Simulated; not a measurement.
At65+, configuration [Ar] 3d2. All-electron calculation, Dirac Kohn-Sham, BLYP, spin-unpolarised, spherical densities, finite nucleus; open shells fill j = l - 1/2 first; Fermi nuclear charge, rms radius 5.5391 fm. Program: a radial shooting solver on a logarithmic mesh with Libxc functionals.

Normalised radial functions P(r) = r R(r) (large component), r in bohr:

```
   r/bohr * 2p3/2, o 3p1/2, + 3p3/2 (the largest magnitude, 3.91, reaches the edge; | marks zero, & curves that meet)
 0.001013                             &
 0.001406                             &o
 0.001936                             &o
 0.002688                             +&
 0.003701                             |&o
 0.005138                             |+*o
 0.007075                             | + &
 0.009744                             |  +  &
  0.01353                             |    +  o *
  0.01863                             |       + o    *
  0.02586                             |          +o       *
  0.03561                             |          o+            *
  0.04943                             |      o +                 *
  0.06808                           o | +                     *
  0.09375                o   +        |               *
   0.1301         o +                 |      *
   0.1792           +o                | *
   0.2488                   + o       *
   0.3426                          +o *
   0.4756                             &
```

2p3/2: eigenvalue -19008.0 eV, 0 radial nodes, <r> = 0.0607 bohr, 90 % of the charge inside 0.0984 bohr. 3p1/2: eigenvalue -8341.7 eV, 1 radial node at r = 0.0637 bohr, <r> = 0.147 bohr, 90 % of the charge inside 0.220 bohr. 3p3/2: eigenvalue -7663.4 eV, 1 radial node at r = 0.0729 bohr, <r> = 0.161 bohr, 90 % of the charge inside 0.239 bohr.

The calculation behind this took 0.07 s on one thread (processor not recorded).
